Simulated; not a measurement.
One change: `CCBBO` becomes `CCB[SeH]`.

PBE0-D4/def2-TZVP geometries, multiplicity 1. Each molecule was computed in one conformer, which needn't be the lowest.

Scalar relativity is left out up to krypton.

| property | `CCBBO` |
| --- | --- |
| LUMO energy (PBE/def2-TZVPP) / eV | -2.40 |
| size of the dipole moment (B3LYP/def2-TZVPP) / D | 1.89 |
| HOMO–LUMO gap (ωB97M-V/def2-TZVPP) / eV | 10.11 |
| LUMO energy (B3LYP/def2-TZVPP) / eV | -1.66 |
| HOMO–LUMO gap (PBE/def2-TZVPP) / eV | 3.66 |
| LUMO energy (ωB97M-V/def2-TZVPP) / eV | 0.42 |

Question: What does the change do to each property? (Estimate.)

Answer: the program gave:
```
                                        property  `CCB[SeH]`  shift
               LUMO energy (PBE/def2-TZVPP) / eV       -1.90   0.50
size of the dipole moment (B3LYP/def2-TZVPP) / D        1.12  -0.77
         HOMO–LUMO gap (ωB97M-V/def2-TZVPP) / eV       10.66   0.55
             LUMO energy (B3LYP/def2-TZVPP) / eV       -1.17   0.49
             HOMO–LUMO gap (PBE/def2-TZVPP) / eV        4.60   0.94
           LUMO energy (ωB97M-V/def2-TZVPP) / eV        0.94   0.52
```

With PBE0 the HOMO falls by 0.15 eV and the LUMO rises by 0.45 eV, so the gap widens by about 0.60 eV. PBE moves the HOMO by -0.44 eV and ωB97M-V by -0.02 eV. Dipoles are sizes alone; their direction can turn.

B3LYP here is the variant with VWN-RPA as its local correlation; programs differ in this.

Spin–orbit coupling is left out; it splits and shifts lone-pair levels of the heavy atoms by tenths of an eV.

Positive LUMOs are unbound, so they and the gaps depend on the basis.

Wall times of runs on species here (11 to 13 atoms): PBE0-D4/def2-TZVPP single point (2 runs), 2.7 to 2.9 s each; wB97M-V/def2-TZVPP single point (2 runs), 11 s each; PBE0-D4/def2-TZVP relaxation (2 runs), 18 to 62 s each. They ran on 4 threads of Arm Neoverse V1. The hosts were shared, and the program was a development build.
